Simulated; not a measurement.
The actinium ion Ac30+, configuration [Kr] 4d10 4f13.

Calculated with a radial shooting solver on a logarithmic mesh with Libxc functionals: scalar-relativistic Kohn-Sham, LDA (Slater exchange, VWN5 correlation), spin-polarised, spherical densities, finite nucleus; open shells are filled with parallel spins first (spin-orbit coupling, left out, can overturn this in heavy ions); Fermi nuclear charge, rms radius 5.6697 fm.

Energy parts (eV):
total: -687403.91
kinetic: 798275.90
electron-nucleus: -1678333.53
Hartree: 203475.81
exchange-correlation: -10822.09

Orbitals (lengths in bohr, moments of r in powers of bohr; r(max) is where P^2 peaks):
| orbital | occ. | eigenvalue (eV) | <r> | r(max) | <1/r> | <r^2> |
|---|---|---|---|---|---|---|
| 1s down | 1 | -107810.9 | 0.01434 | 0.008625 | 115.6 | 0.0002876 |
| 1s up | 1 | -107810.9 | 0.01434 | 0.008625 | 115.6 | 0.0002876 |
| 2s up | 1 | -20626.46 | 0.06023 | 0.05083 | 27.24 | 0.004312 |
| 2s down | 1 | -20626.39 | 0.06023 | 0.05083 | 27.24 | 0.004312 |
| 2p up | 3 | -17482.26 | 0.05561 | 0.04302 | 23.16 | 0.003789 |
| 2p down | 3 | -17482.20 | 0.05561 | 0.04302 | 23.16 | 0.003789 |
| 3s up | 1 | -5786.132 | 0.1552 | 0.1435 | 10.08 | 0.02756 |
| 3s down | 1 | -5784.961 | 0.1551 | 0.1435 | 10.08 | 0.02756 |
| 3p up | 3 | -4904.240 | 0.1585 | 0.1453 | 8.925 | 0.02915 |
| 3p down | 3 | -4903.024 | 0.1585 | 0.1453 | 8.926 | 0.02914 |
| 3d up | 5 | -4098.893 | 0.1438 | 0.1185 | 8.316 | 0.02417 |
| 3d down | 5 | -4097.929 | 0.1438 | 0.1185 | 8.317 | 0.02416 |
| 4s up | 1 | -2052.446 | 0.3339 | 0.3185 | 4.443 | 0.1256 |
| 4s down | 1 | -2050.741 | 0.3340 | 0.3185 | 4.442 | 0.1257 |
| 4p up | 3 | -1758.819 | 0.3562 | 0.3379 | 3.960 | 0.1438 |
| 4p down | 3 | -1757.213 | 0.3563 | 0.3379 | 3.959 | 0.1438 |
| 4d up | 5 | -1450.991 | 0.3663 | 0.3397 | 3.608 | 0.1539 |
| 4d down | 5 | -1449.420 | 0.3664 | 0.3397 | 3.607 | 0.1540 |
| 4f up | 7 | -1122.866 | 0.3563 | 0.2931 | 3.303 | 0.1468 |
| 4f down | 6 | -1121.131 | 0.3565 | 0.2932 | 3.302 | 0.1470 |
| 5s up | 0 | -995.9343 | 0.6375 | 0.6313 | 2.235 | 0.4524 |
| 5s down | 0 | -995.1300 | 0.6378 | 0.6315 | 2.234 | 0.4528 |
| 5p up | 0 | -885.7514 | 0.6845 | 0.6802 | 2.034 | 0.5233 |
| 5p down | 0 | -885.0431 | 0.6849 | 0.6805 | 2.032 | 0.5238 |

The highest occupied level is 4f down at -1121.1 eV. Spin moment in Bohr magnetons: 1. The density falls to 0.001 e/bohr^3 at r = 1.16 bohr. Summed over all electrons, <r^2> = 5.067 bohr^2, which gives a Langevin (diamagnetic) susceptibility term of -4.01 x 10^-6 cm^3/mol.

Time and hardware: the calculation behind this needed 0.18 s (wall time) on one thread (processor not recorded).
